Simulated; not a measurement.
Kinetic energies: the exact non-interacting value of the Kohn-Sham orbitals and orbital-free approximations, in hartree. Species: Pr49+ [Ne]; Eu [Xe] 4f7 6s2; Mc [Rn] 5f14 6d10 7s2 7p3; Sn4+ [Kr] 4d10. Calculated with a radial shooting solver on a logarithmic mesh with Libxc functionals: non-relativistic Kohn-Sham, LDA (Slater exchange, Perdew-Wang correlation), spin-polarised, spherical densities, point nucleus. Every spin shell is full or empty, so the densities are truly spherical. Functionals are evaluated on that one density, not self-consistently.

functional        Pr49+       Eu       Mc     Sn4+
exact           6452.45  10415.5  43567.1  6013.24
Thomas-Fermi     6068.4   9892.9    41779   5695.0
TF + vW/9        6465.9    10338    43295   5972.6
TF + vW/5        6784.0    10694    44507   6194.6
LC94             6507.1    10414    43582   6017.3
revAPBEK         6530.9    10434    43635   6031.2
Perdew 92        6466.7    10339    43298   5973.1
LKT              8294.3    12233    49614   7166.9
PG1              7960.4    11836    48263   6919.8
DePristo-Kress   6509.3    10394    43476   6007.5

Time and hardware: 4 timed runs behind this took 0.13 to 0.53 s of wall time each, on one thread (processor not recorded).
